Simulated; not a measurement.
Geometry (Å), basis def2-TZVPD:
```xyz
17

C     -0.56299     1.38645    -0.51661
C     -0.48504    -0.13439    -0.36665
C     -1.80825    -0.71694     0.13718
C      0.61756    -0.55943     0.59405
N      1.97999    -0.06381     0.12635
H      0.32966     1.82636    -0.97301
H     -0.73284     1.86931     0.44884
H     -1.39342     1.65594    -1.16772
H     -0.26947    -0.57971    -1.34555
H     -1.76196    -1.80247     0.23394
H     -2.60913    -0.47826    -0.56107
H     -2.07657    -0.29617     1.10842
H      0.70161    -1.64185     0.67305
H      0.47198    -0.13970     1.58921
H      2.20388    -0.43825    -0.79901
H      2.72670    -0.33913     0.76787
H      1.98198     0.95648     0.05273
```

Output of a run of the program:

```
WARN dft: RAYON_NUM_THREADS=12 ignored (pool sized by the plan → 12); use --threads N
Functional definition: B2PLYP
integrals: 0.88 GiB planned
2094 factors; integrals over basis functions are off by at most 1.2e-3 eV
0.46 GiB of the device are held for the grids
1.53 GiB of device memory are held for the factors and their scratch space
mean field: 2.27 GiB planned
mean field evaluation 1: about -5802.8720 eV, gradient 7.7e1 eV
mean field evaluation 2: about -5802.8928 eV, gradient 7.7e1 eV
mean field evaluation 4: about -5816.1797 eV, gradient 4.9e0 eV
mean field evaluation 8: about -5816.2391 eV, gradient 3.5e-1 eV
mean field evaluation 16: about -5816.2394 eV, gradient 2.3e-5 eV
mean field -5816.23935735 eV, -213.7428539941 hartree, gradient 5.5e-6 eV, S^2 0.000000; 0 other end points of the search recorded, 0 dependent functions left out
5 core orbitals not correlated
reference -5816.23953723 eV, -213.7428606043 hartree; 16, 16 occupied and 272, 272 virtual orbitals, 2094 factors
second order -29.32696061 eV of doubles, -0.00000000 eV of singles
Total energy: -5824.15781659 eV, -214.0338520038 hartree
```

Problem. Write an input that produces this run.

Solution. Several could match; the one computed here: 
Input:
```yaml
crystal:
  periodic: [false, false, false]
  atoms:
    - {symbol: C, position_ang: [-0.56299300, 1.38644603, -0.51660770]}
    - {symbol: C, position_ang: [-0.48504420, -0.13439431, -0.36664732]}
    - {symbol: C, position_ang: [-1.80824548, -0.71694091, 0.13717742]}
    - {symbol: C, position_ang: [0.61756209, -0.55942780, 0.59405168]}
    - {symbol: N, position_ang: [1.97998675, -0.06380804, 0.12635268]}
    - {symbol: H, position_ang: [0.32966135, 1.82635501, -0.97301100]}
    - {symbol: H, position_ang: [-0.73283919, 1.86930903, 0.44884469]}
    - {symbol: H, position_ang: [-1.39342201, 1.65594307, -1.16772285]}
    - {symbol: H, position_ang: [-0.26947057, -0.57970501, -1.34555050]}
    - {symbol: H, position_ang: [-1.76196099, -1.80247197, 0.23393913]}
    - {symbol: H, position_ang: [-2.60912822, -0.47825748, -0.56107299]}
    - {symbol: H, position_ang: [-2.07657344, -0.29616646, 1.10842165]}
    - {symbol: H, position_ang: [0.70160890, -1.64184880, 0.67305083]}
    - {symbol: H, position_ang: [0.47197866, -0.13970364, 1.58920618]}
    - {symbol: H, position_ang: [2.20388213, -0.43825146, -0.79901412]}
    - {symbol: H, position_ang: [2.72669833, -0.33912769, 0.76786588]}
    - {symbol: H, position_ang: [1.98198146, 0.95648347, 0.05272971]}
basis:
  gaussian:
    orbitals: def2-TZVPD
hamiltonian:
  xc: {name: B2PLYP}
total_charge: 1
magnetization: {spin_polarized: false}
correlation: {electrons: outside_noble_gas}
```
